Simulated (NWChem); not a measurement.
```json
[
 {"": "A", "SMILES": "[SH2+]S", "formula": "H3S2 cation", "geometry optimised at": "B3LYP/6-31G* (spherical d)"},
 {"": "B", "SMILES": "COC=[OH+]", "formula": "C2H5O2 cation", "geometry optimised at": "B3LYP/6-31G* (spherical d)"},
 {"": "C", "SMILES": "P#[PH+]", "formula": "P2H cation", "geometry optimised at": "PBE-D3(BJ)/def2-SVP"},
 {"": "D", "SMILES": "FC(C(=O)[OH2+])(F)F", "formula": "C2H2F3O2 cation", "geometry optimised at": "PBE0/def2-SVP"}
]
```

### Question
Rank by solvation free energy in water, lowest first, as NWChem gives it at PBE0/def2-SVP with SMD on gas-phase geometries. Flexible species stand in one conformer each, which need not be the lowest.

### Answer
D (-77.3 kcal/mol), B (-68.7 kcal/mol), C (-66.4 kcal/mol), A (-61.7 kcal/mol)
